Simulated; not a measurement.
System: SnNH$_{3}$, charge 0, singlet. SnNH3 (SMILES [NH2][SnH]).
B3LYP-D3(BJ)/def2-TZVP minimum from the program:
```xyz
5

Sn    -0.1177     0.1772     0.2444
H     -0.5205     1.3956    -1.0017
N      0.6629    -1.0610    -1.1601
H      0.7065    -0.8626    -2.1483
H      1.0600    -1.9638    -0.9471
```
Charge 0, spin multiplicity 1.

Property: atomisation energy (electronic, to ground-state atoms), in kcal/mol. Radicals and triplets start from unrestricted determinants; spin-orbit coupling is neglected. Correlated methods leave the cores frozen (noble-gas shells, and filled d and f shells in the p block). Past Kr the def2 sets carry scalar-relativistic core potentials. CBS(X,Y): correlation extrapolated as X^-3, Hartree-Fock from the larger set. A bracket is a step between two methods taken in the basis named. Where a partner has so few electrons that a lower coupled-cluster level is exact, that level stands in. Spin-orbit terms, left out, reach several kcal/mol for Br and I, and more for heavier atoms.

CCSD(T)/CBS(def2-TZVPP,def2-QZVPP) + [CCSDT(Q) - CCSD(T)]/def2-TZVPP + [CCSDTQ - CCSDT(Q)]/def2-SVP gives 326.6 kcal/mol.

### Question
How far off this value is PBE/def2-TZVPD, in which direction, and how far these levels: r2SCAN/def2-TZVPD, PBE0/def2-TZVPD, wB97M-V/def2-TZVPD, CCSD(T)/CBS(def2-TZVPP,def2-QZVPP)?

### Answer
PBE gives 332.0 kcal/mol, 5.4 kcal/mol above it. Differences of the others: r2SCAN/def2-TZVPD -3.8; PBE0/def2-TZVPD -5.7; wB97M-V/def2-TZVPD 0.5; CCSD(T)/CBS(def2-TZVPP,def2-QZVPP) -0.3 kcal/mol.
